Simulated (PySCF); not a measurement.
Geometry:
```tsv
atom	x (Å)	y (Å)	z (Å)
C1	3.701	0.653	0.441
C2	2.497	-0.170	0.873
C3	1.512	-0.432	-0.260
P4	0.099	-1.521	0.275
C5	-1.127	-1.152	-1.107
C6	-1.611	0.129	-0.397
C7	-3.089	0.454	-0.491
C8	-1.059	-0.223	1.000
H9	4.265	0.145	-0.358
H10	3.394	1.638	0.052
H11	4.394	0.828	1.279
H12	2.834	-1.134	1.292
H13	1.976	0.348	1.698
H14	1.149	0.520	-0.683
H15	2.020	-0.968	-1.082
H16	-1.903	-1.935	-1.121
H17	-0.728	-1.042	-2.127
H18	-1.037	0.983	-0.793
H19	-3.338	1.354	0.095
H20	-3.700	-0.378	-0.104
H21	-3.393	0.636	-1.534
H22	-1.814	-0.725	1.627
H23	-0.613	0.594	1.587
```

How the numbers were obtained: PBE0-D3(BJ)/def2-SVP structure, σ from GIAO-KT3/pcSseg-1, in PySCF 2.14.0 with density-fitted response routines (fast rotation and ring inversion assumed for equivalent nuclei, in vacuum, no relativistic terms, one computed conformer).

Predict the 2D correlation tables (HSQC, COSY, HMBC).

Answers



HSQC (one-bond C–H):
```csv
δH,δC
3.45 (H18),40.6 (C6)
1.76 (H14/H15),34.6 (C3)
1.52 (H16/H22),29.9 (C5/C8)
1.51 (H17/H23),29.9 (C5/C8)
1.33 (H12/H13),25.2 (C2)
1.15 (H9/H10/H11),19.7 (C1)
1.05 (H19/H20/H21),27.0 (C7)
```

COSY cross peaks (H two or three bonds apart, from the bond graph; peaks can be absent where the dihedral angle is near 90°):
```csv
δH,δH
3.45 (H18),1.52 (H16/H22)
3.45 (H18),1.51 (H17/H23)
3.45 (H18),1.05 (H19/H20/H21)
1.76 (H14/H15),1.33 (H12/H13)
1.52 (H16/H22),1.51 (H17/H23)
1.33 (H12/H13),1.15 (H9/H10/H11)
```

HMBC (two and three bonds, from the bond graph):
```csv
δH,δC
3.45 (H18),"29.9 (C5/C8), 27.0 (C7)"
1.76 (H14/H15),"29.9 (C5/C8), 25.2 (C2), 19.7 (C1)"
1.52 (H16/H22),"40.6 (C6), 34.6 (C3), 29.9 (C5/C8), 27.0 (C7)"
1.51 (H17/H23),"40.6 (C6), 34.6 (C3), 29.9 (C5/C8), 27.0 (C7)"
1.33 (H12/H13),"34.6 (C3), 19.7 (C1)"
1.15 (H9/H10/H11),"34.6 (C3), 25.2 (C2)"
1.05 (H19/H20/H21),"40.6 (C6), 29.9 (C5/C8)"
```

δ = σ(ref) − σ, references computed at the same level: TMS for 1H (31.32 ppm), 13C (182.31 ppm).

Short H···H contacts in this conformer between protons four or more bonds apart (candidates for NOE cross peaks, intensity ∝ r⁻⁶): H14···H18 2.24 Å, H20···H22 2.58 Å, H16···H20 2.59 Å, H13···H23 2.60 Å, H9···H15 2.61 Å.

Shifts are as computed, not scaled to solution data. Of 1211 compounds with measured shifts, 218 miss one by over three times the rms of a fit or turn the order of signals round; such compounds aren't used in these exercises.

The KT3/pcSseg-1 NMR shielding run behind this (23 atoms in its input) took 56 s on one thread of Arm Neoverse V1, with a peak memory of 0.87 GiB. The host was shared with other jobs.
